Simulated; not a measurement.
Neutral dubnium, configuration [Rn] 5f11 6d3 7s2 7p3 (not the ground configuration).

Calculated with a radial shooting solver on a logarithmic mesh with Libxc functionals: scalar-relativistic Kohn-Sham, PBE, spin-polarised, spherical densities, finite nucleus; open shells are filled with parallel spins first (spin-orbit coupling, left out, can overturn this in heavy ions); Fermi nuclear charge, rms radius 5.96 fm (estimated from 0.836 A^(1/3) + 0.57 fm).

Energy parts (Ry):
total: -78889.3358
kinetic: 99296.9087
electron-nucleus: -205460.2863
Hartree: 28477.3439
exchange-correlation: -1203.3020

Orbitals (lengths in bohr, moments of r in powers of bohr; r(90%) holds 90 % of the orbital's charge):
1s up: occ. 1; eigenvalue (Ry) -11881.73; <r^4> 9.317e-08; <r^2> 0.0001756; <1/r> 159.7; r(90%) 0.0208
1s down: occ. 1; eigenvalue (Ry) -11881.73; <r^4> 9.317e-08; <r^2> 0.0001756; <1/r> 159.7; r(90%) 0.0208
2s up: occ. 1; eigenvalue (Ry) -2346.891; <r^4> 0.00001185; <r^2> 0.002575; <1/r> 37.73; r(90%) 0.0730
2s down: occ. 1; eigenvalue (Ry) -2346.881; <r^4> 0.00001185; <r^2> 0.002575; <1/r> 37.73; r(90%) 0.0730
2p up: occ. 3; eigenvalue (Ry) -1840.019; <r^4> 0.00001275; <r^2> 0.002515; <1/r> 28.72; r(90%) 0.0743
2p down: occ. 3; eigenvalue (Ry) -1840.009; <r^4> 0.00001275; <r^2> 0.002515; <1/r> 28.72; r(90%) 0.0743
3s up: occ. 1; eigenvalue (Ry) -618.7258; <r^4> 0.0004179; <r^2> 0.01660; <1/r> 13.66; r(90%) 0.177
3s down: occ. 1; eigenvalue (Ry) -618.6764; <r^4> 0.0004179; <r^2> 0.01660; <1/r> 13.66; r(90%) 0.177
3p up: occ. 3; eigenvalue (Ry) -481.9944; <r^4> 0.0005656; <r^2> 0.01901; <1/r> 11.20; r(90%) 0.192
3p down: occ. 3; eigenvalue (Ry) -481.9405; <r^4> 0.0005655; <r^2> 0.01901; <1/r> 11.20; r(90%) 0.192
3d up: occ. 5; eigenvalue (Ry) -387.1324; <r^4> 0.0004478; <r^2> 0.01607; <1/r> 10.19; r(90%) 0.181
3d down: occ. 5; eigenvalue (Ry) -387.0863; <r^4> 0.0004478; <r^2> 0.01607; <1/r> 10.19; r(90%) 0.181
4s up: occ. 1; eigenvalue (Ry) -171.4081; <r^4> 0.007939; <r^2> 0.07466; <1/r> 5.991; r(90%) 0.367
4s down: occ. 1; eigenvalue (Ry) -171.3720; <r^4> 0.007939; <r^2> 0.07466; <1/r> 5.990; r(90%) 0.367
4p up: occ. 3; eigenvalue (Ry) -127.0045; <r^4> 0.01203; <r^2> 0.09122; <1/r> 5.040; r(90%) 0.408
4p down: occ. 3; eigenvalue (Ry) -126.9743; <r^4> 0.01203; <r^2> 0.09120; <1/r> 5.040; r(90%) 0.408
4d up: occ. 5; eigenvalue (Ry) -90.85010; <r^4> 0.01468; <r^2> 0.09839; <1/r> 4.532; r(90%) 0.431
4d down: occ. 5; eigenvalue (Ry) -90.81541; <r^4> 0.01466; <r^2> 0.09835; <1/r> 4.532; r(90%) 0.431
4f up: occ. 7; eigenvalue (Ry) -55.52100; <r^4> 0.01411; <r^2> 0.09097; <1/r> 4.188; r(90%) 0.428
4f down: occ. 7; eigenvalue (Ry) -55.46979; <r^4> 0.01408; <r^2> 0.09093; <1/r> 4.188; r(90%) 0.428
5s up: occ. 1; eigenvalue (Ry) -42.89142; <r^4> 0.1218; <r^2> 0.2962; <1/r> 2.806; r(90%) 0.724
5s down: occ. 1; eigenvalue (Ry) -42.74516; <r^4> 0.1215; <r^2> 0.2958; <1/r> 2.810; r(90%) 0.723
5p up: occ. 3; eigenvalue (Ry) -28.38837; <r^4> 0.2112; <r^2> 0.3870; <1/r> 2.354; r(90%) 0.832
5p down: occ. 3; eigenvalue (Ry) -28.21379; <r^4> 0.2106; <r^2> 0.3864; <1/r> 2.356; r(90%) 0.831
5d up: occ. 5; eigenvalue (Ry) -15.60301; <r^4> 0.3775; <r^2> 0.5060; <1/r> 2.001; r(90%) 0.965
5d down: occ. 5; eigenvalue (Ry) -15.41365; <r^4> 0.3764; <r^2> 0.5052; <1/r> 2.003; r(90%) 0.964
5f up: occ. 7; eigenvalue (Ry) -3.76091; <r^4> 1.218; <r^2> 0.8365; <1/r> 1.539; r(90%) 1.29
5f down: occ. 4; eigenvalue (Ry) -3.56041; <r^4> 1.212; <r^2> 0.8346; <1/r> 1.541; r(90%) 1.29
6s up: occ. 1; eigenvalue (Ry) -7.87379; <r^4> 2.337; <r^2> 1.289; <1/r> 1.253; r(90%) 1.52
6s down: occ. 1; eigenvalue (Ry) -7.67600; <r^4> 2.329; <r^2> 1.287; <1/r> 1.253; r(90%) 1.51
6p up: occ. 3; eigenvalue (Ry) -4.09913; <r^4> 5.601; <r^2> 1.965; <1/r> 0.9855; r(90%) 1.89
6p down: occ. 3; eigenvalue (Ry) -3.89497; <r^4> 5.587; <r^2> 1.962; <1/r> 0.9866; r(90%) 1.89
6d up: occ. 3; eigenvalue (Ry) -1.03997; <r^4> 27.52; <r^2> 4.092; <1/r> 0.6788; r(90%) 2.82
6d down: occ. 0; eigenvalue (Ry) -0.83383; <r^4> 28.81; <r^2> 4.149; <1/r> 0.6767; r(90%) 2.84
7s up: occ. 1; eigenvalue (Ry) -0.97088; <r^4> 84.66; <r^2> 7.576; <1/r> 0.4884; r(90%) 3.73
7s down: occ. 1; eigenvalue (Ry) -0.77717; <r^4> 92.29; <r^2> 7.831; <1/r> 0.4819; r(90%) 3.81
7p up: occ. 3; eigenvalue (Ry) -0.33032; <r^4> 373.4; <r^2> 15.37; <1/r> 0.3395; r(90%) 5.40
7p down: occ. 0; eigenvalue (Ry) -0.17457; <r^4> 536.9; <r^2> 17.87; <1/r> 0.3180; r(90%) 5.89

The highest occupied level is 7p up at -4.494 eV. The configuration is held as typed, so some empty levels lie below it. Summed over all electrons, <r^2> = 108.6 bohr^2, which gives a Langevin (diamagnetic) susceptibility term of -86 x 10^-6 cm^3/mol. Spin moment in Bohr magnetons: 9.

The calculation behind this took 0.27 s of wall time on one thread (processor not recorded).
